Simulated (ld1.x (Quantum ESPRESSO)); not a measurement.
# Np (Z = 93): excitation energies, all-electron against RRKJ

ld1.x (Quantum ESPRESSO) 7.5 input, shortened:

```
&input
   title='Np', zed=93., rel=1, dft='PBESOL', iswitch=3,
   config='[Rn] 5f4 6d1 7s0 7p0'
 /
 &inputp
   pseudotype=2, tm=.false., rho0=0.001, lloc=0,
   nlcc=.true., rcore=0.95
 /
4
6P  2  1   6.00   0.00  2.35  2.35  0.0
6D  3  2   1.00   0.00  3.00  3.00  0.0
5F  4  3   4.00   0.00  1.50  1.50  0.0
6S  1  0   2.00   0.00  2.45  2.45  0.0
 &test
   configts(1)='5f4 6s2 6p6 6d1 7s0 7p0'
 /
```

Energies are relative to the spin-unpolarised reference configuration 5f4 6s2 6p6 6d1 7s0 7p0; without spin polarisation the order of configurations can differ from experiment.

| valence configuration | charge | ΔE all-electron (eV) | error AE − PS (meV) |
| --- | --- | --- | --- |
| 5f4 6s2 6p6 6d1 7s2 7p0 | 0 | -19.092 | +4230 |
| 5f4 6s2 6p6 6d1 7s1 7p0 | +1 | -12.236 | +2702 |
| 5f4 6s2 6p6 6d0 7s0 7p0 | +3 | 18.316 | -7.6 |
| 5f4 6s2 6p6 6d1 7s0 7p1 | +1 | -8.074 | +189 |
| 5f3 6s2 6p6 6d2 7s1 7p0 | +1 | -8.520 | +3496 |
| 5f5 6s2 6p6 6d0 7s1 7p0 | +1 | -13.774 | +2102 |
| 5f4 6s1 6p6 6d1 7s2 7p0 | +1 | 35.983 | +6783 |

Levels in the configuration 5f4 6s2 6p6 6d1 7s0 7p1:

```csv
level,all-electron (eV),pseudo (eV)
5f,-11.829,-11.633
6s,-57.627,-57.429
6p,-31.585,-31.409
6d,-8.976,-8.856
7p,-6.110,-6.217
```

These tests converged, but a pseudo level misses the all-electron one widely, so the file describes the atom poorly there or has found another state: 5f4 6s2 6p6 6d1 7s2 7p0: 5f by 2.1 eV (a node warning on the way); 5f4 6s2 6p6 6d1 7s1 7p0: 7s by 2.0 eV; 5f4 6s2 6p6 6d0 7s0 7p0: empty 7s by 4.4 eV; 5f4 6s2 6p6 6d1 7s0 7p1: empty 7s by 2.9 eV; 5f3 6s2 6p6 6d2 7s1 7p0: 7s by 2.7 eV; 5f4 6s1 6p6 6d1 7s2 7p0: 5f by 3.0 eV.

The calculation behind this needed 2.6 s of wall time on one thread (processor not recorded).
